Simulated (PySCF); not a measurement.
Several structures and their simulated spectra, in scrambled order.

A. `FC(F)(F)OC1=CCC=C1`
B. SMILES C(N/N=C\CC)(C)C
C. `CO/C=C(/CCF)[SiH2]O`

Spectrum 1. ¹H NMR (400 MHz, computed): δ 6.73 (s, 1H), 5.27 (s, 2H), 4.50 (m, 2H), 3.79 (s, 3H), 2.45 (br s, 1H), 1.97 (m, 2H). ¹³C{¹H} NMR (computed): δ 168.1 (CH), 112.0 (C), 84.6 (CH2), 60.1 (CH3), 33.8 (CH2).

Spectrum 2. ¹H NMR (400 MHz, computed): δ 6.80 (m, 1H), 6.70 (m, 1H), 6.06 (t, 1H), 3.26 (m, 2H). ¹³C{¹H} NMR (computed): δ 159.7 (C), 143.4 (CH), 135.6 (CH), 130.5 (C), 117.5 (CH), 42.8 (CH2).

Spectrum 3. ¹H NMR (400 MHz, computed): δ 6.50 (t, 1H), 5.26 (br s, 1H), 3.34 (sept, 1H), 2.05 (m, 2H), 1.28 (d, 6H), 1.00 (t, 3H). ¹³C{¹H} NMR (computed): δ 134.7 (CH), 53.7 (CH), 23.7 (CH3), 22.6 (CH2), 11.0 (CH3).

Equivalent nuclei averaged, one conformer, relativity neglected, gas phase. GIAO PBE0/pcSseg-1 shieldings; GFN2-xTB structure; PySCF 2.14.

References, each an isolated molecule treated in the same way: ¹H and ¹³C against TMS. Splittings of carbon signals by F and P are missing where no couplings were computed. Where no couplings were computed, multiplicities follow the n + 1 count of equivalent neighbours, and m marks all less simple cases (inequivalent or close neighbours, rings, F or P nearby). Shifts are as computed. Against solution values, carbons near 30 ppm lie about +3 ppm off and those near 130 ppm about +5 ppm. Of 1211 compounds with measured shifts, 218 miss one by over three times the rms of a fit or turn the order of signals round; such compounds aren't used in these exercises. OH and NH positions are gas-phase values without hydrogen bonding to other molecules.

Problem. Which spectrum belongs to which compound?

Solution. 1–C, 2–A, 3–B.

- Spectrum 1 (C): 5 ¹³C signals; δC 168.1 is an alkene carbon bearing oxygen; δC 112.0 is a β carbon of an enol-ether or enamine type C=C.
- Spectrum 2 (A): 6 ¹³C signals; δC 159.7 is an alkene carbon bearing oxygen; δC 143.4 is an alkene CH.
- Spectrum 3 (B): 5 ¹³C signals; δC 53.7 is an sp3 CH bonded to N; δC 23.7 is a methyl carbon.

Cost: 3 timed runs behind this (PBE0/pcSseg-1 NMR shielding; inputs of 15 to 22 atoms) needed 32 to 50 s of wall time each, on one thread of Arm Neoverse V1. The hosts were shared with other jobs.
